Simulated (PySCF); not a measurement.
C₂H₅BeCl (SMILES C[CH2][Be][Cl]), singlet, geometry from GFN2-xTB (such geometries of metal compounds can be far from the true shape).

The PySCF input:
```python
from pyscf import gto, scf, mcscf, mp
import numpy

mol = gto.Mole()
mol.atom = '''
    Be    0.127651   -0.099846    0.344343
    Cl    0.957086    1.103020    1.322246
    C    -0.695519   -1.287869   -0.630088
    C    -1.175765   -0.790664   -2.008266
    H    -1.577388   -1.701058   -0.132221
    H    -0.080370   -2.171307   -0.823530
    H    -0.341623   -0.448463   -2.614912
    H    -1.876456    0.033664   -1.906141
    H    -1.677520   -1.593598   -2.548628
'''
mol.basis = '6-31g'
mol.charge = 0
mol.spin = 0
mol.verbose = 4
mol.build()

mf = scf.RHF(mol)
mf.kernel()
mc = mcscf.CASSCF(mf, 4, 4)
mc.fix_spin_(ss=0.0)
noons, natorbs = mcscf.addons.make_natural_orbitals(mp.MP2(mf).run())
mc.kernel(natorbs)
occ = numpy.linalg.eigvalsh(mc.fcisolver.make_rdm1(mc.ci, mc.ncas, mc.nelecas))[::-1]
ss = mc.fcisolver.spin_square(mc.ci, mc.ncas, mc.nelecas)[0]
print('natural occupations', occ.round(4), ' <S^2>', round(ss, 4))
```

Q: What does this run give for the nuclear repulsion energy, SCF-reference dipole moment, SCF-reference HOMO energy, natural occupations of the active orbitals, number of basis functions?

A: 
- nuclear repulsion energy: 110.6626 Eh
- SCF-reference dipole moment: 1.80 D
- SCF-reference HOMO energy: -11.41 eV
- natural occupations of the active orbitals: 1.98, 1.98, 0.02, 0.02
- number of basis functions: 50
